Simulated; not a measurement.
All-electron atom: the californium ion Cf+ in [Rn] 5f7 6d2 7s1 7p1 (not the ground configuration).

Method: scalar-relativistic Kohn-Sham, LDA (Slater exchange, Perdew-Wang correlation), spin-polarised, spherical densities, finite nucleus; open shells are filled with parallel spins first (spin-orbit coupling, left out, can overturn this in heavy ions); Fermi nuclear charge, rms radius 5.84 fm (estimated from 0.836 A^(1/3) + 0.57 fm); computed with a radial shooting solver on a logarithmic mesh with Libxc functionals.

Energy parts (hartree):
total: -32896.0822
kinetic: 39750.8340
electron-nucleus: -84187.2901
Hartree: 12053.6412
exchange-correlation: -513.2673

Orbitals (lengths in bohr, moments of r in powers of bohr; r(max) is where P^2 peaks; r(90%) holds 90 % of the orbital's charge):
| orbital | occ. | eigenvalue (hartree) | r(90%) | <1/r> | r(max) | <r^4> |
|---|---|---|---|---|---|---|
| 1s up | 1 | -4976.354 | 0.0231 | 137.9 | 0.007219 | 1.392e-07 |
| 1s down | 1 | -4976.353 | 0.0231 | 137.9 | 0.007219 | 1.392e-07 |
| 2s up | 1 | -954.6048 | 0.0815 | 32.56 | 0.04373 | 0.00001844 |
| 2s down | 1 | -954.6005 | 0.0815 | 32.56 | 0.04373 | 0.00001844 |
| 2p up | 3 | -775.0204 | 0.0809 | 26.20 | 0.03807 | 0.00001796 |
| 2p down | 3 | -775.0164 | 0.0809 | 26.20 | 0.03807 | 0.00001796 |
| 3s up | 1 | -246.5807 | 0.198 | 11.93 | 0.1243 | 0.0006487 |
| 3s down | 1 | -246.5425 | 0.198 | 11.93 | 0.1243 | 0.0006486 |
| 3p up | 3 | -197.4512 | 0.210 | 10.16 | 0.1287 | 0.0008132 |
| 3p down | 3 | -197.4114 | 0.210 | 10.16 | 0.1287 | 0.0008131 |
| 3d up | 5 | -158.7601 | 0.198 | 9.353 | 0.1055 | 0.0006335 |
| 3d down | 5 | -158.7270 | 0.198 | 9.354 | 0.1055 | 0.0006333 |
| 4s up | 1 | -65.76232 | 0.413 | 5.228 | 0.2758 | 0.01269 |
| 4s down | 1 | -65.73319 | 0.413 | 5.228 | 0.2759 | 0.01269 |
| 4p up | 3 | -49.74598 | 0.453 | 4.518 | 0.2979 | 0.01823 |
| 4p down | 3 | -49.71865 | 0.453 | 4.518 | 0.2979 | 0.01821 |
| 4d up | 5 | -35.03125 | 0.479 | 4.079 | 0.3004 | 0.02247 |
| 4d down | 5 | -35.00103 | 0.479 | 4.079 | 0.3004 | 0.02242 |
| 4f up | 7 | -19.95780 | 0.485 | 3.742 | 0.2573 | 0.02339 |
| 4f down | 7 | -19.91673 | 0.485 | 3.743 | 0.2574 | 0.02328 |
| 5s up | 1 | -15.78616 | 0.830 | 2.412 | 0.5634 | 0.2096 |
| 5s down | 1 | -15.66420 | 0.828 | 2.420 | 0.5626 | 0.2077 |
| 5p up | 3 | -10.66368 | 0.945 | 2.060 | 0.6294 | 0.3506 |
| 5p down | 3 | -10.51499 | 0.943 | 2.068 | 0.6281 | 0.3474 |
| 5d up | 5 | -5.65642 | 1.11 | 1.734 | 0.7027 | 0.6650 |
| 5d down | 5 | -5.48775 | 1.11 | 1.740 | 0.7007 | 0.6617 |
| 6s up | 1 | -2.88819 | 1.78 | 1.058 | 1.166 | 4.445 |
| 6s down | 1 | -2.73048 | 1.79 | 1.049 | 1.169 | 4.572 |
| 6p up | 3 | -1.59456 | 2.22 | 0.8400 | 1.391 | 10.66 |
| 6p down | 3 | -1.46238 | 2.25 | 0.8294 | 1.400 | 11.13 |
| 5f up | 7 | -1.04703 | 1.65 | 1.236 | 0.8519 | 3.391 |
| 5f down | 0 | -0.87569 | 1.68 | 1.228 | 0.8500 | 3.689 |
| 7s up | 1 | -0.51307 | 4.42 | 0.4074 | 2.762 | 164.6 |
| 6d up | 2 | -0.49116 | 3.51 | 0.5474 | 1.914 | 65.06 |
| 7s down | 0 | -0.42577 | 4.63 | 0.3935 | 2.814 | 198.6 |
| 6d down | 0 | -0.39046 | 3.66 | 0.5313 | 1.941 | 78.49 |
| 7p up | 1 | -0.28804 | 5.88 | 0.3038 | 3.643 | 514.6 |
| 7p down | 0 | -0.22510 | 6.52 | 0.2771 | 3.874 | 768.5 |

The highest occupied level is 7p up at -7.838 eV. The configuration is held as typed, so some empty levels lie below it. The density falls to 0.001 e/bohr^3 at r = 4.96 bohr. Spin moment in Bohr magnetons: 11. The spin density at the nucleus is 366.4 e/bohr^3 (1s 0.7, 2s -7.0, 3s -26.4, 4s 19.3, 5s -97.6, 6s 60.8, 7s 416.6). Summed over all electrons, <r^2> = 85.66 bohr^2, which gives a Langevin (diamagnetic) susceptibility term of -67.8 x 10^-6 cm^3/mol.

Cost: the run behind this took 0.45 s of wall time on one thread (processor not recorded).
